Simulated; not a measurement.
Reactions of `C[O][Ga]([Br])[O][SiH3]`.

Gas-phase electronic energies from the program, PBE0-D4/def2-TZVP geometries. CBS: MP2 limit from def2 TZ/QZ plus the TZ coupled-cluster correction, frozen cores. This one scheme is used for every species, atoms too. Functionals use def2-TZVPP. Open shells (•) are unrestricted, without spin–orbit coupling. Spin–orbit coupling would lower the free atoms: a little for C, O, Si; clearly for Br, Ga. Bonds to Br, Ga, Ge are less sure, by a few kJ/mol each and by 10 to 20 or more in all where they break to atoms, as the def2 sets lack core-valence functions. Scalar relativity is left out up to krypton. Each species was taken in one conformer, which may not be the lowest.

```json
{"reaction": "`C[O][Ga]([Br])[O][SiH3]` → `C[O][Ga]([OH])[Br]` + `[SiH2]`", "r2SCAN-D4 (kcal/mol)": "83.8", "CCSD(T)/CBS(def2) (kcal/mol)": "79.8"}
{"reaction": "`C[O][Ga]([Br])[O][SiH3]` + `O[Si](O)(F)O[SiH3]` → `O[Si](F)(O[SiH3])O[SiH3]` + `C[O][Ga]([OH])[Br]`", "r2SCAN-D4 (kcal/mol)": "-1.4", "CCSD(T)/CBS(def2) (kcal/mol)": "-1.3"}
{"reaction": "`C[O][Ga]([Br])[O][SiH3]` + H₂O → `[OH][Ga]([Br])[O][SiH3]` + CH₃OH", "r2SCAN-D4 (kcal/mol)": "-0.9", "CCSD(T)/CBS(def2) (kcal/mol)": "-0.1"}
{"reaction": "`C[O][Ga]([Br])[O][SiH3]` + `C[NH][AlH][SH]` → `[SiH3]C[NH][AlH][SH]` + `C[O][Ga]([OH])[Br]`", "r2SCAN-D4 (kcal/mol)": "26.0", "CCSD(T)/CBS(def2) (kcal/mol)": "26.7"}
{"reaction": "`C[O][Ga]([Br])[O][SiH3]` → Br• + C• + Ga• + 6 H• + 2 O• + Si•", "r2SCAN-D4 (kcal/mol)": "992.6", "CCSD(T)/CBS(def2) (kcal/mol)": "995.6"}
{"reaction": "`C[O][Ga]([Br])[O][SiH3]` → `[CH2]` (triplet) + `[OH][Ga]([Br])[O][SiH3]`", "r2SCAN-D4 (kcal/mol)": "84.7", "CCSD(T)/CBS(def2) (kcal/mol)": "89.5"}
{"reaction": "`C[O][Ga]([Br])[O][SiH3]` + `CO[Si](O)(O)O` → `C[O][Ga]([OH])[Br]` + `CO[Si](O)(O)O[SiH3]`", "r2SCAN-D4 (kcal/mol)": "-3.3", "CCSD(T)/CBS(def2) (kcal/mol)": "-3.2"}
{"reaction": "`C[O][Ga]([Br])[O][SiH3]` + `[GeH3][Br]` → `[CH3][GeH2][Br]` + `[OH][Ga]([Br])[O][SiH3]`", "r2SCAN-D4 (kcal/mol)": "-23.4", "CCSD(T)/CBS(def2) (kcal/mol)": "-24.5"}
{"reaction": "`C[O][Ga]([Br])[O][SiH3]` + HBr → `[SiH3][O][Ga]([Br])[Br]` + CH₃OH", "r2SCAN-D4 (kcal/mol)": "-16.9", "CCSD(T)/CBS(def2) (kcal/mol)": "-16.7"}
{"reaction": "`C[O][Ga]([Br])[O][SiH3]` + `C[Si](O)(O)Br` → `C[Si](O)(Br)O[SiH3]` + `C[O][Ga]([OH])[Br]`", "r2SCAN-D4 (kcal/mol)": "-1.5", "CCSD(T)/CBS(def2) (kcal/mol)": "-1.8"}
```

Largest T1 diagnostic: 0.014, for `[SiH2]`.

Wall times of runs on species here (2 to 15 atoms): PBE0-D4/def2-TZVPP single point (19 runs), 0.2 to 14 s each on 2 to 4 threads, plus one NVIDIA H100 GPU for 4 of the runs; r2SCAN-D4/def2-TZVPP single point (19 runs), 0.45 to 18 s each on 2 to 4 threads, plus one NVIDIA H100 GPU for 4 of the runs; PBE0-D4/def2-TZVP relaxation (19 runs), 0.8 s to 6.1 min each on 2 to 4 threads, plus one NVIDIA H100 GPU for 8 of the runs; PBE0-D4/def2-TZVP vibrational analysis (14 runs), 0.8 s to 9.2 min each on 2 to 4 threads, plus one NVIDIA H100 GPU for 4 of the runs. They ran on various AMD EPYC and Arm Neoverse processors (where recorded). Some hosts and some GPUs were shared, and the program was a development build.
